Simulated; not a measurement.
Values are calculated unless marked as measured or tabulated.
Coulomb parameter of the 5f shell of the einsteinium ion Es3+ in the model configuration [Rn] 5f8 7p2, as a second difference U = [E(n + 0.25) + E(n - 0.25) - 2 E(n)] / (0.25)^2 with all orbitals relaxed. "Bare": the charge of the atom changes with n. "Screened": the 7p shell takes up the change at fixed total charge, which measures U(5f,5f) + U(7p,7p) - 2 U(5f,7p). Level of theory: scalar-relativistic Kohn-Sham, PBE, spin-unpolarised, spherical densities, finite nucleus; Fermi nuclear charge, rms radius 5.85 fm (estimated from 0.836 A^(1/3) + 0.57 fm) (a radial shooting solver on a logarithmic mesh with Libxc functionals).

start: configuration [Rn] 5f8 7p2; E - E(n) (eV) 0.000
bare +0.25: configuration [Rn] 5f8.25 7p2; E - E(n) (eV) -12.172
bare -0.25: configuration [Rn] 5f7.75 7p2; E - E(n) (eV) 13.213
screened +0.25: configuration [Rn] 5f8.25 7p1.75; E - E(n) (eV) -7.103
screened -0.25: configuration [Rn] 5f7.75 7p2.25; E - E(n) (eV) 7.526

U(bare) = 16.666 eV, U(screened by 7p) = 6.779 eV, against the Slater integral F0(5f,5f) = 24.126 eV with frozen orbitals.

Run times: 5 timed runs behind this took 0.17 s of wall time each, on one thread (processor not recorded).
